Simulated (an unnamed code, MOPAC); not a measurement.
C7H21N3Sn, SMILES `C[N](C)[Sn]([CH3])([N](C)C)[N](C)C`, neutral singlet in the gas phase. In the def2 sets core potentials replace the inner electrons of Sn.

Z-matrix (Å, degrees):
```
Sn
N 1 2.0290
C 2 1.4354 1 120.96
H 3 1.1023 2 111.11 1 23.89
H 3 1.1088 4 106.85 2 -121.48
H 3 1.1117 4 107.16 5 -114.04
C 2 1.4371 3 114.53 4 -177.91
H 7 1.1012 2 110.20 3 -178.94
H 7 1.1089 8 107.54 2 121.39
H 7 1.1121 8 107.77 9 114.61
N 1 2.0366 2 112.25 3 81.77
C 11 1.4349 1 121.81 2 -158.03
H 12 1.1022 11 111.07 1 23.47
H 12 1.1090 13 106.80 11 -121.49
H 12 1.1128 13 107.12 14 -113.84
C 11 1.4363 12 114.57 13 -177.49
H 16 1.1013 11 110.77 12 176.67
H 16 1.1088 17 106.95 11 121.18
H 16 1.1123 17 107.32 18 114.24
N 1 2.0401 2 101.11 3 -164.96
C 20 1.4357 1 120.23 2 -146.85
H 21 1.1016 20 110.44 1 24.53
H 21 1.1087 22 107.14 20 -121.16
H 21 1.1126 22 107.51 23 -114.26
C 20 1.4363 21 114.74 22 -179.62
H 25 1.1021 20 110.60 21 177.18
H 25 1.1087 26 106.91 20 121.00
H 25 1.1126 26 107.68 27 114.19
C 1 2.1419 2 109.77 3 -39.07
H 29 1.0987 1 109.29 2 -40.78
H 29 1.0987 30 109.02 1 120.32
H 29 1.0989 30 109.38 31 119.33
```
Charge 0, spin multiplicity 1.

All levels are single points at this geometry (PBE0-D3(BJ)/def2-SVP); Pople sets use spherical d functions. Orbital energies aren't observables, and empty levels follow the basis.

PM3 in MOPAC gives HOMO (eV) = -8.45.

### Question
Estimate the HOMO (eV) from each of these levels: CAM-B3LYP-D3(BJ)/def2-SVP in the unnamed code; PBE-D3(BJ)/def2-SVP in the unnamed code; PBE0-D3(BJ)/def2-SVP in the unnamed code; AM1 in MOPAC; PM6 in MOPAC; PM7 in MOPAC.

### Answer

| level | HOMO (eV) |
|---|---|
| CAM-B3LYP-D3(BJ)/def2-SVP in the unnamed code | -6.95 |
| PBE-D3(BJ)/def2-SVP in the unnamed code | -4.29 |
| PBE0-D3(BJ)/def2-SVP in the unnamed code | -5.61 |
| AM1 in MOPAC | -8.10 |
| PM6 in MOPAC | -7.53 |
| PM7 in MOPAC | -7.24 |
